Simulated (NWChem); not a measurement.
System: C4H5FO; SMILES C1[C@](C)(OC=1)F

```xyz
11

C      1.1500     1.2468    -0.0048
C     -0.0418     0.3359    -0.0668
F     -1.1765     1.0644     0.0144
C     -0.0663    -0.8145    -1.0511
C      0.0012    -1.6015     0.0281
O     -0.0139    -0.6442     1.0128
H      1.1410     1.9297    -0.8662
H      1.1012     1.8406     0.9194
H      2.0791     0.6632    -0.0155
H     -0.0840    -0.9178    -2.1316
H      0.0892    -2.6602     0.2824
```
Atoms are numbered in this order, from 1.

Results from NWChem. Pople sets run with spherical d functions. Geometry: optimised at PBE0/def2-SVP. Atomic charges in e: unrestrained fits to the electrostatic potential beside Mulliken populations; buried atoms are poorly determined by the fit.

Estimate the computed values for Hartree-Fock/6-31G*. Quantities: ESP C1; Mulliken C1; ESP C2; Mulliken C2; ESP F3; Mulliken F3; ESP C4; Mulliken C4; ESP C5; Mulliken C5; relative RMS misfit of the potential (%).


```yaml
ESP C1: -0.38
Mulliken C1: -0.54
ESP C2: 1.07
Mulliken C2: 0.85
ESP F3: -0.38
Mulliken F3: -0.44
ESP C4: -0.69
Mulliken C4: -0.45
ESP C5: 0.28
Mulliken C5: 0.26
relative RMS misfit of the potential (%): 25
```
